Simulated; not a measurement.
Values are calculated unless marked as measured or tabulated.
Cf57+, 41 electrons, occupied as [Kr] 4d5.

Level of theory: Dirac Kohn-Sham, PBE, spin-unpolarised, spherical densities, finite nucleus; open shells are shared between the two j in proportion to 2j + 1; Fermi nuclear charge, rms radius 5.84 fm (estimated from 0.836 A^(1/3) + 0.57 fm) (a radial shooting solver on a logarithmic mesh with Libxc functionals).

Energy parts (eV):
| part | energy |
|---|---|
| total | -831622.60 |
| kinetic | 1073009.11 |
| electron-nucleus | -2051169.00 |
| Hartree | 157646.92 |
| exchange-correlation | -11109.63 |

Orbitals (lengths in bohr, moments of r in powers of bohr; <r^-3> diverges for s and p1/2; r(90%) holds 90 % of the orbital's charge):
orbital,occ.,eigenvalue (eV),r(90%),<r^-3>,<r^2>,<1/r>,small-component weight
1s1/2,2,-138263.0,0.0231,-,0.0002182,137.7,1.48e-01
2s1/2,2,-29006.96,0.0814,-,0.003174,35.39,3.53e-02
2p1/2,2,-28177.60,0.0700,-,0.002150,35.42,3.56e-02
2p3/2,4,-22907.29,0.0847,44630,0.003303,24.54,2.92e-02
3s1/2,2,-9713.626,0.195,-,0.02018,12.93,1.25e-02
3p1/2,2,-9337.291,0.187,-,0.01795,12.84,1.25e-02
3p3/2,4,-8071.320,0.213,11750,0.02361,9.967,1.07e-02
3d3/2,4,-7491.019,0.189,2100,0.01749,9.841,1.05e-02
3d5/2,6,-7242.004,0.196,1557,0.01895,9.303,1.01e-02
4s1/2,2,-4476.520,0.381,-,0.08115,6.045,5.46e-03
4p1/2,2,-4305.990,0.378,-,0.07871,5.965,5.39e-03
4p3/2,4,-3889.254,0.416,4034,0.09620,4.970,4.79e-03
4d3/2,2,-3630.456,0.406,722.5,0.08871,4.845,4.60e-03
4d5/2,3,-3548.034,0.416,526.0,0.09336,4.655,4.46e-03
5s1/2,0,-2555.561,0.641,-,0.2381,3.411,2.92e-03
5p1/2,0,-2472.670,0.644,-,0.2384,3.364,2.88e-03
5p3/2,0,-2291.874,0.693,1795,0.2778,2.930,2.64e-03

The highest occupied level is 4d5/2 at -3548.0 eV. The electron density at the nucleus is 1.027e+07 e/bohr^3. Summed over all electrons, <r^2> = 1.541 bohr^2, which gives a Langevin (diamagnetic) susceptibility term of -1.22 x 10^-6 cm^3/mol. The density falls to 0.001 e/bohr^3 at r = 0.79 bohr.

Cost: the run behind this took 0.08 s (wall time) on one thread (processor not recorded).
